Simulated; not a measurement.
Results of a calculation; reference values are marked as such.
Species: the protactinium ion Pa14+. Configuration: [Xe] 4f14 5d9 (the NIST ground configuration).

Level of theory: scalar-relativistic Kohn-Sham, BLYP, spin-polarised, spherical densities, finite nucleus; open shells are filled with parallel spins first (spin-orbit coupling, left out, can overturn this in heavy ions); Fermi nuclear charge, rms radius 5.6995 fm (a radial shooting solver on a logarithmic mesh with Libxc functionals).

Energy parts (eV):
| part | energy |
|---|---|
| total | -738461.02 |
| kinetic | 863744.47 |
| electron-nucleus | -1847080.78 |
| Hartree | 257269.44 |
| exchange-correlation | -12394.14 |

Orbitals (lengths in bohr, moments of r in powers of bohr; <r^-3> diverges for s and p1/2):
orbital	occ.	eigenvalue (eV)	<r>	<r^-3>
1s up	1	-113133.4	0.01388	-
1s down	1	-113133.4	0.01388	-
2s up	1	-21257.54	0.05827	-
2s down	1	-21257.32	0.05827	-
2p up	3	-17777.82	0.05412	45360
2p down	3	-17777.63	0.05412	45360
3s up	1	-5519.943	0.1503	-
3s down	1	-5519.850	0.1503	-
3p up	3	-4550.580	0.1542	10960
3p down	3	-4550.477	0.1542	10960
3d up	5	-3692.378	0.1402	1230
3d down	5	-3692.214	0.1402	1230
4s up	1	-1566.639	0.3257	-
4s down	1	-1566.435	0.3258	-
4p up	3	-1249.297	0.3502	2869
4p down	3	-1249.108	0.3502	2868
4d up	5	-924.2322	0.3635	293.1
4d down	5	-924.0117	0.3635	293.1
4f up	7	-578.0903	0.3606	65.22
4f down	7	-577.8486	0.3605	65.25
5s up	1	-517.3728	0.6744	-
5s down	1	-516.4140	0.6740	-
5p up	3	-417.5937	0.7515	699.4
5p down	3	-416.5007	0.7512	700.7
5d up	5	-309.2193	0.8578	61.83
5d down	4	-308.0852	0.8580	61.86

The highest occupied level is 5d down at -308.09 eV. The density falls to 0.001 e/bohr^3 at r = 2.04 bohr. Summed over all electrons, <r^2> = 17.46 bohr^2, which gives a Langevin (diamagnetic) susceptibility term of -13.8 x 10^-6 cm^3/mol. Spin moment in Bohr magnetons: 1. The spin density at the nucleus is -16.32 e/bohr^3 (1s -0.48, 2s -4.15, 3s 0.35, 4s 4.02, 5s -16.06). For comparison, the ionisation energy in NIST's Atomic Spectra Database is 316 eV (theoretical). In exact Kohn-Sham theory the highest level is minus the ionisation energy, but local and semilocal functionals leave it too shallow, through self-interaction and a potential that decays too fast; potentials with the right tail come closer.

Run time: the calculation behind this took 0.31 s of wall time on one thread (processor not recorded).
